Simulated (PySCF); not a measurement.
# Computed structure and properties of [Gd(NCS)2]+

System: [Gd(NCS)2]+ (singlet in the valence; each metal's 4f electrons, 7 of them, lie in its core potential, out of spins and levels); start: template (C2v). Method: PySCF 2.14.0, RKS PBE0, Gd lcecp-1-SVP with ECP53, N def2-SVP, C def2-SVP, S def2-SVP; non-relativistic Hamiltonian with scalar-relativistic core potentials where named; density fitting; no spin-orbit coupling.

Input of the relaxation:

```python
mol = gto.M(atom='''
Gd     0.00000    -0.00000    -0.71695
N      2.14980    -0.00000     0.24515
C      3.23600    -0.00000     0.73125
S      4.70550    -0.00000     1.38885
N     -2.14980     0.00000     0.24515
C     -3.23600     0.00000     0.73125
S     -4.70550     0.00000     1.38885''',
    basis={'Gd': 'lcecp-1-SVP', 'N': 'def2-SVP', 'C': 'def2-SVP', 'S': 'def2-SVP'},
    ecp={'Gd': 'lcecp-1-SVP'},
    charge=1, spin=0)
mf = dft.RKS(mol, xc='PBE0')
mf.grids.atom_grid = (50, 194)  # f atoms: unpruned, at least (60, 302)
mf = mf.density_fit()  # fitting sets: Gd AutoAux, N def2-universal-JKFIT, C def2-universal-JKFIT, S def2-universal-JKFIT
mf.conv_tol = 1e-08; mf.max_cycle = 55
mf.kernel(dm0)  # dm0: converged density of the start geometry
# quasi-Newton relaxation in Cartesian coordinates to a largest gradient under 0.00045 Eh/bohr, steps kept in the point group
```

Run from Python with OMP_NUM_THREADS=2; the lines above give its settings. Where DIIS fails, smearing, a level shift and second-order steps follow.
It took 86 s on 2 threads of Intel(R) Xeon(R) 6975P-C (Granite Rapids) (shared host), from the converged density of the start.

Course of the relaxation:

```tsv
step	energy above end (eV)	largest force component within the symmetry (eV/Å)
0	1.1464	4.490
1	0.5225	1.927
2	0.1989	1.335
3	0.1522	0.447
4	0.1126	0.525
5	0.0519	0.588
6	0.0300	0.252
7	0.0243	0.206
11	0.0041	0.349
12	0.0022	0.242
13	0.0007	0.047
14	0.0001	0.035
15	0.0000	0.014
16	0.0000	0.007
```
(The steps between are left out.)

Relaxed geometry (C2v):

```xyz
7

Gd    0.0000    0.0000   -1.2164
N     1.7195    0.0000   -0.0146
C     2.6280    0.0000    0.8010
S     3.7944    0.0000    1.8286
N    -1.7195    0.0000   -0.0146
C    -2.6280    0.0000    0.8010
S    -3.7944    0.0000    1.8286
```

```csv
contact,Å
Gd1–N2 (NCS),2.098
Gd1–N5 (NCS),2.098
```

On the finer grid (75, 302):

```json
{"HOMO": "-10.99 eV", "LUMO": "-7.12 eV", "Dipole about the centre of mass": "6.90 D", "Set of Mulliken populations of Gd1 outside the core potential": "s 2.16, p 6.13, d 1.20, f 0.06", "D3(BJ) dispersion energy (not in the energies)": "-0.212 eV"}
```

```json
{"atom": "Gd1", "Mulliken (e)": "1.45", "Löwdin (e)": "1.19", "spin (e)": "0.00"}
{"atom": "N2", "Mulliken (e)": "-0.34", "Löwdin (e)": "-0.26", "spin (e)": "0.00"}
{"atom": "C3", "Mulliken (e)": "0.07", "Löwdin (e)": "-0.07", "spin (e)": "0.00"}
{"atom": "S4", "Mulliken (e)": "0.04", "Löwdin (e)": "0.24", "spin (e)": "0.00"}
{"atom": "N5", "Mulliken (e)": "-0.34", "Löwdin (e)": "-0.26", "spin (e)": "0.00"}
{"atom": "C6", "Mulliken (e)": "0.07", "Löwdin (e)": "-0.07", "spin (e)": "0.00"}
{"atom": "S7", "Mulliken (e)": "0.04", "Löwdin (e)": "0.24", "spin (e)": "0.00"}
```

The 4f levels lie in the core potential and are missing. Their spin isn't counted.

On the grid (50, 194), as all that follows. Harmonic modes: a minimum within the noise of the softest modes; lowest 26 cm⁻¹ (negative: unstable), highest 2054 cm⁻¹, zero-point energy 0.585 eV.

Taking off one NCS (charge -1, singlet; the rest: singlet) in vacuum, both parts rigid, costs 12.91 eV; the small basis without counterpoise inflates it. Most of it is the attraction of opposite charges; other ways to part are cheaper, and one spin state was tried for the rest.

Rigid scan of NCS along the line from its metal:

```csv
distance to N2 (Å),energy (eV)
1.80,1.349
1.90,0.519
2.00,0.113
2.10,0.000
2.20,0.087
2.30,0.304
2.50,0.950
2.80,2.067
3.20,3.368
3.70,4.376
```

One start shape was tried, so this needn't be the lowest isomer.

An lcecp potential fixes the number of 4f electrons, so in runs with it no electron can move into or out of that shell.
